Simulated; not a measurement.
## Molecular dynamics of C2H9ClSi

Input file:

```yaml
crystal:
  periodic: [false, false, false]
  atoms:
    - { symbol: Si, position_ang: [-0.3986, -0.2425, 0.7417] }
    - { symbol: Cl, position_ang: [0.2903, -2.5531, 1.38] }
    - { symbol: H, position_ang: [-1.6463, -0.9437, 0.4674] }
    - { symbol: H, position_ang: [0.3631, 0.0695, 1.9429] }
    - { symbol: C, position_ang: [-0.8557, 1.5265, 0.1403] }
    - { symbol: H, position_ang: [0.8233, -1.5831, 0.0184] }
    - { symbol: C, position_ang: [0.948, -0.58, -0.9362] }
    - { symbol: H, position_ang: [-1.2209, 1.5467, -0.8827] }
    - { symbol: H, position_ang: [-1.6486, 1.9378, 0.7598] }
    - { symbol: H, position_ang: [-0.024, 2.2235, 0.1991] }
    - { symbol: H, position_ang: [0.1928, -0.4597, -1.6997] }
    - { symbol: H, position_ang: [1.4961, 0.3377, -0.7759] }
    - { symbol: H, position_ang: [1.6806, -1.2796, -1.3552] }
magnetization:
  spin_polarized: true
basis:
  gaussian: { orbitals: STO-3G }
hamiltonian:
  xc: { name: BHLYP }
  dispersion: d4
md:
  timestep: 0.5
  n_steps: 150
  ensemble: nve
  temperature: 1000.0
  initial_velocities: maxwell_boltzmann
  seed: 320947
```

Command:

```bash
$ dft run input.yaml --threads 1 --pin off --max-ram 2048MiB --backend cpu --events-out ev --progress --plain --runs-dir out
```

It starts from a rough guess of a transition structure, not a stationary point.

Output, in part (step lines, the closing report, with atoms numbered from 0):

```
md step     0: t =     0.00 fs  T =  1000.0 K  F+E_penalty+E_count = -22364.41992449 eV  E_kin = 1.421860 eV  conserved = -22362.99806450 eV  (22 SCF iters)
[... lines left out ...]
Total energy: -22366.52002412 eV, -821.9544503147 hartree
Atom 0 at    -1.436685    -0.436065     1.696191 Å, force     6.464114     2.122905    -0.950558 eV/Å
Atom 1 at     0.310514    -1.727869     1.211094 Å, force    -1.755548    -2.713203     1.706476 eV/Å
Atom 2 at    -2.630259    -0.838294     1.079950 Å, force    -0.874483    -0.440004    -0.079864 eV/Å
Atom 3 at    -1.368946    -0.017744     3.149462 Å, force    -0.513377    -0.814802    -1.731876 eV/Å
Atom 4 at    -0.171520     0.625014     0.523188 Å, force    -0.962985     2.724773     0.820128 eV/Å
Atom 5 at     1.791085    -0.951150    -3.709215 Å, force    -0.257320    -0.590912     1.941675 eV/Å
Atom 6 at     2.190132    -1.223074    -2.686552 Å, force     0.059891     1.104974    -0.761138 eV/Å
Atom 7 at    -0.259950     0.220579    -0.476530 Å, force    -0.281991    -0.159753    -0.296255 eV/Å
Atom 8 at    -0.218555     1.743957     0.414658 Å, force    -0.684574    -1.118386     0.336080 eV/Å
Atom 9 at     0.880390     0.414817     0.817515 Å, force    -1.371329     0.397673     0.163935 eV/Å
Atom 10 at     1.809076    -0.662081    -1.828504 Å, force    -0.091435     0.838652    -0.801517 eV/Å
Atom 11 at     2.016986    -2.221989    -2.353189 Å, force    -0.185470    -1.343523    -0.744461 eV/Å
Atom 12 at     3.255315    -1.063650    -2.779694 Å, force     0.454508    -0.008394     0.397374 eV/Å
Dipole moment:    -0.680097     0.335663     0.239680 e Å
```

The steps, from the saved trajectory:

| time (fs) | T (K) | potential energy less start (eV) | conserved less start (meV/atom) |
| --- | --- | --- | --- |
| 0 | 1000 | 0.000 | 0.00 |
| 2.5 | 596 | 0.581 | 0.51 |
| 5 | 589 | 0.591 | 0.44 |
| 7.5 | 869 | 0.187 | 0.05 |
| 10 | 738 | 0.380 | 0.58 |
| 12.5 | 1080 | -0.113 | 0.11 |
| 15 | 1090 | -0.123 | 0.40 |
| 17.5 | 1417 | -0.588 | 0.37 |
| 20 | 1876 | -1.245 | 0.02 |
| 22.5 | 1860 | -1.215 | 0.55 |
| 25 | 2287 | -1.829 | 0.10 |
| 27.5 | 2380 | -1.958 | 0.28 |
| 30 | 2609 | -2.282 | 0.46 |
| 32.5 | 3085 | -2.965 | -0.10 |
| 35 | 3016 | -2.859 | 0.58 |
| 37.5 | 3324 | -3.304 | 0.00 |
| 40 | 3101 | -2.981 | 0.48 |
| 42.5 | 3362 | -3.354 | 0.34 |
| 45 | 3729 | -3.881 | -0.04 |
| 47.5 | 3636 | -3.741 | 0.51 |
| 50 | 3863 | -4.071 | 0.00 |
| 52.5 | 3491 | -3.537 | 0.45 |
| 55 | 3410 | -3.423 | 0.20 |
| 57.5 | 3184 | -3.103 | 0.18 |
| 60 | 2965 | -2.790 | 0.26 |
| 62.5 | 2806 | -2.566 | 0.13 |
| 65 | 2217 | -1.725 | 0.39 |
| 67.5 | 2023 | -1.449 | 0.39 |
| 70 | 2041 | -1.479 | 0.10 |
| 72.5 | 2126 | -1.597 | 0.29 |
| 75 | 2478 | -2.100 | 0.15 |

All steps were run. The conserved energy stayed within 0.7 meV per atom of its start (net change 0.15 meV per atom), so the integration is sound. The kinetic energy rose, since the run started high on the potential surface and went downhill. It ends in pieces (CH4 + CH5ClSi), so much of that is their flight and rotation, not heat. A run of 0.075 ps of so small a system gives no equilibrium averages. The orbitals were unrestricted but ended closed-shell. Limits of this set-up: minimal basis.

The planned step would form Si1–C7, Cl2–H6 and break Si1–Cl2, H6–C7. These pairs go: Si1–C7 2.18 → 5.74 Å, Cl2–H6 1.75 → 5.20 Å, Si1–Cl2 2.49 → 2.23 Å, H6–C7 1.39 → 1.13 Å. In the last frame they stand as before the step (other bonds may differ from the relaxed reactants and products). It ends as CH4 + CH5ClSi. Pairs count as bonded within 1.25 times the sum of covalent radii (0.12 Å more for H–H).

Last frame:

```xyz
13
Properties=species:S:1:pos:R:3
Si -1.437 -0.436 1.696
Cl 0.310 -1.728 1.211
H -2.630 -0.838 1.080
H -1.369 -0.018 3.150
C -0.172 0.625 0.523
H 1.791 -0.951 -3.709
C 2.190 -1.223 -2.687
H -0.260 0.221 -0.476
H -0.219 1.744 0.415
H 0.880 0.415 0.818
H 1.809 -0.662 -1.829
H 2.017 -2.222 -2.353
H 3.255 -1.064 -2.780
```

Time of the run: 7.5 min on 1 thread of Arm Neoverse V2, on a shared host, peak memory 0.14 GiB.
